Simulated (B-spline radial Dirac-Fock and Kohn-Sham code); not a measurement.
## Form factor and incoherent scattering function of Cd²⁺

System: cadmium as Cd²⁺, configuration [Kr] 4d9 5s1 (an excited configuration).

The run's input, task.json:

```json
{"items": [{
  "Z": 48,
  "q": 2,
  "cfg": [[1, 0, 2], [2, 0, 2], [2, 1, 6], [3, 0, 2], [3, 1, 6], [3, 2, 10], [4, 0, 2], [4, 1, 6], [4, 2, 9], [5, 0, 1]],
  "A": 114,
  "rrms": 4.6087,
  "do": ["scatter"],
  "s": [0.0, 0.05, 0.1, 0.15, 0.2, 0.25, 0.3, 0.35, 0.4, 0.45, 0.5, 0.6, 0.7, 0.8, 0.9, 1.0, 1.1, 1.2, 1.4, 1.6, 1.8, 2.0, 2.5, 3.0, 3.5, 4.0, 5.0, 6.0],
  "pz": [0, 0.1, 0.13, 0.18, 0.23, 0.31, 0.41, 0.55, 0.73, 0.96, 1.3, 1.7, 2.3, 3.0, 4.0, 5.3, 7.0, 9.3, 12.0, 16.0, 22.0],
  "hv_scatter": [2000, 5000, 8047.8, 10000, 17479.3, 20000, 100000, 200000]
}]}
```

Run with: `python xray_run.py task.json out`

These are calculated numbers from a radial atomic solver; the model is Dirac-Fock orbitals of the configuration average with a finite nucleus. f₀ is the Fourier transform of the spherical electron density, S the Waller-Hartree incoherent function, and s = sin θ/λ. The electron scattering factor follows from the Mott-Bethe formula f_e = 0.023934 Å⁻¹·(Z − f₀)/s².

| s (Å⁻¹) | f₀ | S | f_e (Å) |
| --- | --- | --- | --- |
| 0 | 46.000 | 0.000 | – |
| 0.05 | 45.405 | 0.713 | 24.843 |
| 0.1 | 43.763 | 2.438 | 10.141 |
| 0.15 | 41.411 | 4.471 | 7.009 |
| 0.2 | 38.710 | 6.462 | 5.559 |
| 0.25 | 35.931 | 8.352 | 4.622 |
| 0.3 | 33.247 | 10.137 | 3.923 |
| 0.35 | 30.759 | 11.815 | 3.369 |
| 0.4 | 28.518 | 13.399 | 2.914 |
| 0.45 | 26.544 | 14.909 | 2.536 |
| 0.5 | 24.830 | 16.356 | 2.218 |
| 0.6 | 22.088 | 19.056 | 1.723 |
| 0.7 | 20.034 | 21.434 | 1.366 |
| 0.8 | 18.401 | 23.450 | 1.107 |
| 0.9 | 16.992 | 25.136 | 0.916 |
| 1 | 15.690 | 26.571 | 0.773 |
| 1.1 | 14.444 | 27.828 | 0.664 |
| 1.2 | 13.248 | 28.961 | 0.578 |
| 1.4 | 11.057 | 30.960 | 0.451 |
| 1.6 | 9.247 | 32.682 | 0.362 |
| 1.8 | 7.866 | 34.168 | 0.296 |
| 2 | 6.870 | 35.449 | 0.246 |
| 2.5 | 5.461 | 37.942 | 0.163 |
| 3 | 4.666 | 39.726 | 0.115 |
| 3.5 | 3.978 | 41.048 | 0.086 |
| 4 | 3.330 | 42.039 | 0.067 |
| 5 | 2.305 | 43.326 | 0.044 |
| 6 | 1.698 | 44.055 | 0.031 |

f₀ starts at the number of electrons, 46, and has fallen to half at s ≈ 0.57 Å⁻¹. The sum of ⟨r²⟩ over the electrons is 33.01 bohr². For an ion f_e diverges as s goes to zero, because of the net charge.
